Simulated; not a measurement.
(MeMg-mu-OH)2 (C₂H₈Mg₂O₂). The state is a singlet with charge 0. Geometry r2SCAN-D4/def2-SVP, basis def2-TZVP.

```csv
run,HOMO (eV),LUMO (eV)
A,-8.95,0.82
B,-7.96,-0.08
C,-5.38,-1.43
D,-6.57,-0.74
E,-8.83,0.36
F,-5.57,-0.96
```

**Question.** The runs used CAM-B3LYP, PBE, PBE0, r2SCAN, ωB97M-V, ωB97X-V. Estimate which is which.

**Answer.** A ωB97X-V (range-separated); B CAM-B3LYP (range-separated); C PBE (0 % exact exchange); D PBE0 (25 % exact exchange); E ωB97M-V (range-separated); F r2SCAN (0 % exact exchange). Exact exchange lowers occupied and raises empty levels; among semilocal functionals meta-GGAs tend to open the gap a little, and such runs are hard to tell apart. The gap grows from 3.96 eV (PBE) to 9.77 eV (ωB97X-V).

Run times: 6 timed runs behind this (inputs of 14 atoms) needed 1.6 to 6 s of wall time each (median 2.8 s), on 4 threads of Intel Xeon 6975P-C. The hosts were shared with other jobs. The program was a development build.
